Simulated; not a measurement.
Gas-phase electronic energies from the program, PBE0-D4/def2-TZVP geometries. CCSD(T)/CBS is the MP2 limit (def2-TZVPP, def2-QZVPP) plus CCSD(T) − MP2 in def2-TZVPP, frozen cores. This one scheme is used for every species. DFT in def2-TZVPP. B3LYP here is the variant with VWN-RPA as its local correlation; programs differ in this. For Ge outer-core shells are correlated without core-valence functions, which leaves a few kJ/mol of doubt a bond. Scalar relativity is left out up to krypton. One conformer a species, not always the lowest.

`C[O][GeH]([OH])[F]` + H₂S → `C[O][GeH]([F])[SH]` + H₂O  (ligand exchange at a Ge–O bond)

```csv
level,ΔE (kJ/mol)
PBE0-D4,-13.2
B3LYP-D4,-6.5
CCSD/def2-TZVPP,1.2
HF/def2-QZVPP,12.0
```

What does CCSD(T)/CBS give? (Estimate.)

The program gave: -7.2 kJ/mol. The listed levels differ from it by -6.0, 0.7, 8.4, 19.2 kJ/mol.

Largest T1 diagnostic among the species: 0.012.

In def2-TZVPP, CCSD(T) changes the Hartree–Fock value by −12.5 kJ/mol (the triples alone add −2.5 kJ/mol) and MP2 changes it by −15.9 kJ/mol. The D4 term adds −5.3 kJ/mol with B3LYP and −2.9 kJ/mol with PBE0; it sums over pairs of atoms, weighted by their polarisabilities, and B3LYP, whose exchange is more repulsive, gets the larger term.

CCSD(T)/CBS has its own doubt, a few kJ/mol and more with outer-core shells, so smaller differences from it don't rank the levels.

Wall-clock times of runs on species here (3 to 10 atoms): PBE0-D4/def2-TZVP vibrational analysis (2 runs), 0.8 to 2.9 s each on 2 threads; PBE0-D4/def2-TZVP relaxation (4 runs), 0.6 s to 1.8 min each on 2 threads, plus one NVIDIA H100 GPU for 2 of the runs. The processor was AMD EPYC 7R13 (where recorded). Some hosts and some GPUs were shared, and the program was a development build.
